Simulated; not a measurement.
The same hydrogenolysis along the group Al, Ga, In.

Gas-phase electronic energies from the program, PBE0-D4/def2-TZVP geometries. CCSD(T)/CBS is the MP2 limit (def2-TZVPP, def2-QZVPP) plus CCSD(T) − MP2 in def2-TZVPP, frozen cores. This one scheme is used for every species. Functionals use def2-TZVPP. def2 core potentials past Kr. For Ga, In outer-core shells are correlated without core-valence functions, which leaves a few kJ/mol of doubt a bond. Scalar relativity is left out up to krypton. One conformer a species, not always the lowest.

```json
{"reaction": "`[CH3][Al]([F])[SH]` + H₂ → `[F][AlH][SH]` + CH₄", "CCSD(T)/CBS(def2) (kJ/mol)": "-19"}
{"reaction": "`[CH3][Ga]([F])[SH]` + H₂ → `[F][GaH][SH]` + CH₄", "CCSD(T)/CBS(def2) (kJ/mol)": "-23"}
{"reaction": "`[CH3][In]([F])[SH]` + H₂ → `[F][InH][SH]` + CH₄", "CCSD(T)/CBS(def2) (kJ/mol)": "?"}
```

Problem. Fill in the missing values. (Estimate.)

Solution. The calculation gave: `[CH3][In]([F])[SH]` + H₂ → `[F][InH][SH]` + CH₄: -31.3 kJ/mol.

Largest T1 diagnostic: 0.016, for `[F][InH][SH]`.

Wall-clock times of runs on species here (2 to 8 atoms): PBE0-D4/def2-TZVPP single point (8 runs), 0.05 to 3.1 s each; PBE0-D4/def2-TZVP vibrational analysis (8 runs), 0.15 to 93 s each. They ran on 2 to 4 threads of AMD EPYC 7R13 or Arm Neoverse V1 (where recorded). Some hosts were shared with other jobs. The program was a development build.
